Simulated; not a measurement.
One change: `FC1O[SiH2][SiH2]1` becomes `FC1(F)O[SiH2][SiH2]1`.

PBE0-D4/def2-TZVP geometries, multiplicity 1.

```tsv
property	`FC1O[SiH2][SiH2]1`
size of the dipole moment (ωB97M-V/def2-TZVPP) / D	2.29
size of the dipole moment (B3LYP/def2-TZVPP) / D	2.26
LUMO energy (PBE0/def2-TZVPP) / eV	-0.55
HOMO energy (ωB97M-V/def2-TZVPP) / eV	-9.97
HOMO energy (B3LYP/def2-TZVPP) / eV	-7.68
LUMO energy (ωB97M-V/def2-TZVPP) / eV	1.14
```

Problem. Give the same properties after the change, and the shifts. (An estimate is asked.)

Solution. The program gave:
```
                                          property  `FC1(F)O[SiH2][SiH2]1`  shift
size of the dipole moment (ωB97M-V/def2-TZVPP) / D                    3.43   1.14
  size of the dipole moment (B3LYP/def2-TZVPP) / D                    3.39   1.13
                LUMO energy (PBE0/def2-TZVPP) / eV                   -0.70  -0.15
             HOMO energy (ωB97M-V/def2-TZVPP) / eV                  -10.38  -0.41
               HOMO energy (B3LYP/def2-TZVPP) / eV                   -8.11  -0.43
             LUMO energy (ωB97M-V/def2-TZVPP) / eV                    0.98  -0.16
```

With PBE0 the HOMO falls by 0.43 eV and the LUMO falls by 0.15 eV, so the gap widens by about 0.28 eV. PBE moves the HOMO by -0.48 eV and ωB97M-V by -0.41 eV. Dipoles are sizes alone; their direction can turn.

B3LYP here is the variant with VWN-RPA as its local correlation; programs differ in this.

Positive LUMOs are unbound, so they and the gaps depend on the basis.

Wall-clock times of runs on species here (10 atoms): PBE0-D4/def2-TZVPP single point (2 runs), 2.7 to 3.8 s each; wB97M-V/def2-TZVPP single point (2 runs), 11 to 14 s each; PBE0-D4/def2-TZVP relaxation (2 runs), 32 to 40 s each. They ran on 4 threads of Arm Neoverse V1 or Arm Neoverse V2. The hosts were shared, so the times are rough. The program was a development build.
